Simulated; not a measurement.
Ds13+, configuration [Hg] 5f(5/2: 5, 7/2: 8) 6p(1/2: 2, 3/2: 2) (not the ground configuration).

All-electron calculation, Dirac Kohn-Sham, PBE, spin-unpolarised, spherical densities, finite nucleus; Fermi nuclear charge, rms radius 6.05 fm (estimated from 0.836 A^(1/3) + 0.57 fm). Program: a radial shooting solver on a logarithmic mesh with Libxc functionals.

Energy parts (hartree):
| part | energy |
|---|---|
| total | -45013.8910 |
| kinetic | 62981.5859 |
| electron-nucleus | -122680.3897 |
| Hartree | 15353.8905 |
| exchange-correlation | -668.9778 |

Orbitals (lengths in bohr, moments of r in powers of bohr; r(max) is where P^2 peaks):
| orbital | occ. | eigenvalue (hartree) | r(max) | small-component weight |
|---|---|---|---|---|
| 1s1/2 | 2 | -6703.807 | 0.005544 | 1.96e-01 |
| 2s1/2 | 2 | -1356.328 | 0.03588 | 4.83e-02 |
| 2p1/2 | 2 | -1321.146 | 0.02368 | 4.89e-02 |
| 2p3/2 | 4 | -961.5700 | 0.03533 | 3.74e-02 |
| 3s1/2 | 2 | -367.3114 | 0.1030 | 1.69e-02 |
| 3p1/2 | 2 | -350.0405 | 0.09383 | 1.70e-02 |
| 3p3/2 | 4 | -263.4826 | 0.1164 | 1.36e-02 |
| 3d3/2 | 4 | -236.2356 | 0.08816 | 1.35e-02 |
| 3d5/2 | 6 | -221.0961 | 0.09374 | 1.28e-02 |
| 4s1/2 | 2 | -109.4547 | 0.2282 | 6.56e-03 |
| 4p1/2 | 2 | -101.0288 | 0.2224 | 6.49e-03 |
| 4p3/2 | 4 | -76.54843 | 0.2640 | 5.18e-03 |
| 4d3/2 | 4 | -63.37505 | 0.2500 | 4.95e-03 |
| 4d5/2 | 6 | -59.34038 | 0.2608 | 4.67e-03 |
| 4f5/2 | 6 | -42.03241 | 0.2138 | 4.32e-03 |
| 4f7/2 | 8 | -40.85408 | 0.2183 | 4.20e-03 |
| 5s1/2 | 2 | -33.68381 | 0.4557 | 2.46e-03 |
| 5p1/2 | 2 | -29.95253 | 0.4603 | 2.36e-03 |
| 5p3/2 | 4 | -23.01963 | 0.5387 | 1.83e-03 |
| 5d3/2 | 4 | -17.55157 | 0.5580 | 1.60e-03 |
| 5d5/2 | 6 | -16.54797 | 0.5803 | 1.49e-03 |
| 5f5/2 | 5 | -10.09820 | 0.6271 | 1.10e-03 |
| 5f7/2 | 8 | -9.88452 | 0.6392 | 1.06e-03 |
| 6s1/2 | 2 | -12.01775 | 0.8975 | 7.78e-04 |
| 6p1/2 | 2 | -10.62589 | 0.9381 | 7.05e-04 |
| 6p3/2 | 2 | -8.93885 | 1.098 | 5.45e-04 |

The highest occupied level is 6p3/2 at -243.24 eV. The density falls to 0.001 e/bohr^3 at r = 2.24 bohr. Summed over all electrons, <r^2> = 24.26 bohr^2, which gives a Langevin (diamagnetic) susceptibility term of -19.2 x 10^-6 cm^3/mol. The electron density at the nucleus is 2.918e+07 e/bohr^3.

Cost: the calculation behind this took 0.16 s (wall time) on one thread (processor not recorded).
